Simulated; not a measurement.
The gadolinium ion Gd3+, configuration [Kr] 4d10 4f7 5s2 5p5 5d1 (not the ground configuration). All-electron calculation, scalar-relativistic Kohn-Sham, PBEsol, spin-polarised, spherical densities, finite nucleus; open shells are filled with parallel spins first (spin-orbit coupling, left out, can overturn this in heavy ions); Fermi nuclear charge, rms radius 5.1569 fm. Program: a radial shooting solver on a logarithmic mesh with Libxc functionals.

Radial electron density D(r) = 4 pi r^2 rho(r):

| r (bohr) | D(r) (e/bohr) | spin D(r) |
|---|---|---|
| 0.001615 | 8.893 | -0.0000438 |
| 0.002172 | 13.97 | -0.0000625 |
| 0.002897 | 21.18 | -0.0000781 |
| 0.003864 | 31.13 | -0.0000700 |
| 0.005153 | 43.89 | 0.0000216 |
| 0.006873 | 58.61 | 0.000348 |
| 0.009241 | 73.28 | 0.00129 |
| 0.01232 | 83.15 | 0.00355 |
| 0.01644 | 85.08 | 0.00842 |
| 0.02192 | 79.74 | 0.0175 |
| 0.02924 | 75.39 | 0.0312 |
| 0.03932 | 83.90 | 0.0455 |
| 0.05244 | 103.8 | 0.0477 |
| 0.06994 | 113.3 | 0.0320 |
| 0.09328 | 98.26 | 0.0380 |
| 0.1244 | 85.02 | 0.180 |
| 0.1673 | 97.06 | 0.632 |
| 0.2231 | 92.03 | 1.65 |
| 0.2976 | 54.71 | 3.80 |
| 0.3969 | 42.64 | 6.92 |
| 0.5293 | 49.79 | 8.72 |
| 0.706 | 34.74 | 7.73 |
| 0.9492 | 16.89 | 5.65 |
| 1.266 | 10.65 | 3.85 |
| 1.689 | 6.034 | 2.13 |
| 2.252 | 2.026 | 0.852 |
| 3.004 | 0.3904 | 0.234 |
| 4.038 | 0.04386 | 0.0369 |
| 5.386 | 0.002678 | 0.00259 |

D(r) has 4 maxima, at r = 0.0152, 0.0677, 0.189, 0.517 bohr, and minima at 0.0290, 0.123, 0.372 bohr, inside which lie 1.94, 11.11, 29.38 electrons.

Time and hardware: the run behind this took 0.27 s of wall time on one thread (processor not recorded).
